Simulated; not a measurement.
Reactions of CH3BClFZn, SMILES `[F][Zn][CH2]BCl`.

Calculated with an electronic-structure code (gas phase, PBE0-D4/def2-TZVP geometries, no zero-point term in ΔE). CCSD(T)/CBS adds triple-zeta CCSD(T) − MP2 to the extrapolated MP2 energy (def2 sets, frozen cores). This one scheme is used for every species, atoms too. No spin–orbit coupling; open shells (•) take unrestricted orbitals. Spin–orbit coupling would lower the free atoms: a little for B, C, Cl, F. Bonds to Zn are less sure, by a few kJ/mol each and by 10 to 20 or more in all where they break to atoms, as the def2 sets lack core-valence functions. Scalar relativity is left out up to krypton. Each species was taken in one conformer, which may not be the lowest.

(1) Order these by ΔE at CCSD(T)/CBS, lowest first. (Best estimate.)
A. `[F][Zn][CH2]BCl` → `F[B]([ZnH])CCl`
B. `[F][Zn][CH2]BCl` + `CCN[SiH3]` → `[SiH3]NCBCl` + `C[CH2][Zn][F]`
C. `[F][Zn][CH2]BCl` + `C=C(O)O` → `C=C(O)BCl` + `O[CH2][Zn][F]`
D. `[F][Zn][CH2]BCl` + `CCNC` → `CCN(C)BCl` + `[CH3][Zn][F]`
E. `[F][Zn][CH2]BCl` → B• + C• + Cl• + F• + 3 H• + Zn (atom)
F. `[F][Zn][CH2]BCl` + `OB(O)O` → `OB(O)[O][Zn][F]` + `CBCl`
G. `[F][Zn][CH2]BCl` + `NC[SiH3]` → `[F][Zn][CH2][SiH3]` + `NCBCl`
H. `[F][Zn][CH2]BCl` + H₂O → `OCBCl` + `[F][ZnH]`

Largest T1 diagnostic: 0.018, for `[F][ZnH]`.

## Answers

(1) D (-26.9 kcal/mol), F (-1.1 kcal/mol), G (+2.9 kcal/mol), B (+16.1 kcal/mol), C (+24.3 kcal/mol), H (+30.0 kcal/mol), A (+39.3 kcal/mol), E (+650.0 kcal/mol).

Wall-clock times of runs on species here (3 to 15 atoms): PBE0-D4/def2-TZVP relaxation (20 runs), 0.8 s to 1.7 min each on 2 to 4 threads, plus one NVIDIA H100 GPU for one of the runs; PBE0-D4/def2-TZVP vibrational analysis (14 runs), 0.8 s to 5 min each on 2 to 4 threads. They ran on various AMD EPYC, Arm Neoverse and Intel Xeon processors (where recorded). Some hosts and some GPUs were shared, so the times are rough. The program was a development build.
